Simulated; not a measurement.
One change: `N[SiH]1OC1=O` becomes `O=C1O[SiH]1F`.

PBE0-D4/def2-TZVP geometries, multiplicity 1. Each molecule was computed in one conformer, which needn't be the lowest.

```
                                        property  `N[SiH]1OC1=O`
  zero-point energy (PBE0-D4/def2-TZVP) / kJ/mol           124.4
             LUMO energy (B3LYP/def2-TZVPP) / eV           -0.94
size of the dipole moment (B3LYP/def2-TZVPP) / D            5.41
         HOMO–LUMO gap (ωB97M-V/def2-TZVPP) / eV           10.63
               HOMO energy (PBE/def2-TZVPP) / eV           -5.71
           HOMO–LUMO gap (B3LYP/def2-TZVPP) / eV            5.94
```

(1) Give the same properties after the change, and the shifts. (Best estimate.)

Results:

(1) Computed: 
```
                                        property  `O=C1O[SiH]1F`  shift
  zero-point energy (PBE0-D4/def2-TZVP) / kJ/mol            62.8  -61.6
             LUMO energy (B3LYP/def2-TZVPP) / eV           -1.56  -0.62
size of the dipole moment (B3LYP/def2-TZVPP) / D            3.36  -2.05
         HOMO–LUMO gap (ωB97M-V/def2-TZVPP) / eV           10.76   0.13
               HOMO energy (PBE/def2-TZVPP) / eV           -6.45  -0.74
           HOMO–LUMO gap (B3LYP/def2-TZVPP) / eV            6.07   0.13
```

With PBE0 the HOMO falls by 0.75 eV and the LUMO falls by 0.63 eV, so the gap widens by about 0.12 eV. PBE moves the HOMO by -0.74 eV and ωB97M-V by -0.73 eV. The zero-point energy changes by -61.6 kJ/mol with -6 modes. Dipoles are sizes alone; their direction can turn.

B3LYP here is the variant with VWN-RPA as its local correlation; programs differ in this.

Positive LUMOs are unbound, so they and the gaps depend on the basis.

Wall-clock times of runs on species here (6 to 8 atoms): PBE0-D4/def2-TZVPP single point (2 runs), 2.3 to 2.5 s each; B97M-V/def2-TZVPP single point (2 runs), 6 to 8.5 s each; wB97M-V/def2-TZVPP single point (2 runs), 8.5 to 10 s each; PBE0-D4/def2-TZVP relaxation (2 runs), 38 to 39 s each; PBE0-D4/def2-TZVP vibrational analysis (2 runs), 88 to 94 s each. They ran on 2 threads of Arm Neoverse V1 or Intel Xeon Platinum 8488C. The hosts were shared with other jobs. The program was a development build.
